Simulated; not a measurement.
By single points with B3LYP-D3(BJ)/def2-SVP this is an excited spin state. This state lies 1.04 eV above the relaxed state of multiplicity 1. The geometry has D3h symmetry (within 0.05 Å) and had no frequency check at the DFT level, so a distortion to lower symmetry isn't ruled out.

B3LYP has the VWN-RPA correlation part, as in Gaussian. 

Cartesian coordinates (Å):
```xyz
22

C     -2.4490    -1.4142    -0.0001
C     -2.4330    -0.0156    -0.0010
C     -1.2336     0.7120    -0.0010
C     -1.2033     2.1146    -0.0020
C     -0.0003     2.8280    -0.0020
C      1.2029     2.1148    -0.0010
C      1.2334     0.7123     0.0000
C      2.4330    -0.0152     0.0011
C      2.4492    -1.4138     0.0021
C      1.2300    -2.0992     0.0021
C      0.0001    -1.4243     0.0010
C     -1.2297    -2.0994     0.0009
N      0.0000     0.0000     0.0000
H     -3.3933    -1.9596    -0.0003
H     -3.3620     0.5566    -0.0019
H     -2.1635     2.6329    -0.0029
H     -0.0004     3.9185    -0.0028
H      2.1630     2.6333    -0.0009
H      3.3619     0.5572     0.0012
H      3.3937    -1.9589     0.0030
H      1.1990    -3.1899     0.0028
H     -1.1984    -3.1901     0.0017
```
Charge 0, spin multiplicity 3.

**Question.** Estimate the dipole moment, total energy and highest occupied spin orbital that B3LYP-D3(BJ)/def2-SVP returns for this input.

**Answer.** 
```
Property                             Result
-----------------------------  ------------
dipole moment                        0.00 D
total energy                   -14070.19 eV
highest occupied spin orbital      -2.97 eV
```
